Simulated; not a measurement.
Reactions of CH6FNOSi, SMILES `C[Si](N)(O)F`.

Gas-phase electronic energies from the program, PBE0-D4/def2-TZVP geometries. CBS: MP2 limit from def2 TZ/QZ plus the TZ coupled-cluster correction, frozen cores. This one scheme is used for every species. Functionals use def2-TZVPP. Triplets are unrestricted, without spin–orbit coupling. def2 core potentials past Kr. For Ga, Te outer-core shells are correlated without core-valence functions, which leaves a few kJ/mol of doubt a bond. Scalar relativity is left out up to krypton. Each species was taken in one conformer, which may not be the lowest.

| reaction | HF/CBS(def2) (kJ/mol) | r2SCAN-D4 (kJ/mol) | ωB97M-V (kJ/mol) | B2PLYP (kJ/mol) | CCSD(T)/CBS(def2) (kJ/mol) |
| --- | --- | --- | --- | --- | --- |
| `C[Si](N)(O)F` → `C[Si]N` + `OF` | 902 | 860 | 847 | 851 | 865 |
| `C[Si](N)(O)F` + HCl → `C[Si](N)(O)Cl` + H–F | 64 | 48 | 48 | 53 | 45 |
| `C[Si](N)(O)F` + `C=N` → `C=N[Si](N)(O)F` + CH₄ | -58 | -52 | -49 | -52 | -49 |
| `C[Si](N)(O)F` + `BO` → `C[Si](N)(F)BO` + H₂O | 174 | 151 | 153 | 155 | 147 |
| `C[Si](N)(O)F` → `[CH2]` (triplet) + `N[SiH](O)F` | 335 | 468 | 492 | 476 | 487 |
| `C[Si](N)(O)F` + H–F → `C[Si](O)(F)F` + NH₃ | -109 | -98 | -94 | -99 | -92 |
| `C[Si](N)(O)F` + CH₃OH → `CO[Si](C)(N)O` + H–F | 63 | 52 | 49 | 54 | 46 |
| `C[Si](N)(O)F` + H₂Te → `C[Si](O)(F)[TeH]` + NH₃ | 31 | 10 | 15 | 16 | 9 |
| `C[Si](N)(O)F` + H₂ → `N[SiH](O)F` + CH₄ | -39 | -14 | -15 | -24 | -17 |
| `C[Si](N)(O)F` + `C=[CH][Ga]([F])[F]` → `C=C[Si](N)(O)F` + `[CH3][Ga]([F])[F]` | 4 | 1 | 1 | 2 | 1 |

Largest T1 diagnostic: 0.014, for `C=[CH][Ga]([F])[F]`.

Wall-clock times of runs on species here (2 to 15 atoms): PBE0-D4/def2-TZVPP single point (24 runs), 0.05 to 4.2 s each on 2 to 4 threads, plus one NVIDIA H100 GPU for 2 of the runs; PBE0-D4/def2-TZVP vibrational analysis (20 runs), 0.15 s to 3.8 min each on 2 to 4 threads. They ran on various AMD EPYC, Arm Neoverse and Intel Xeon processors (where recorded). Some hosts and some GPUs were shared, so the times are rough. The program was a development build.
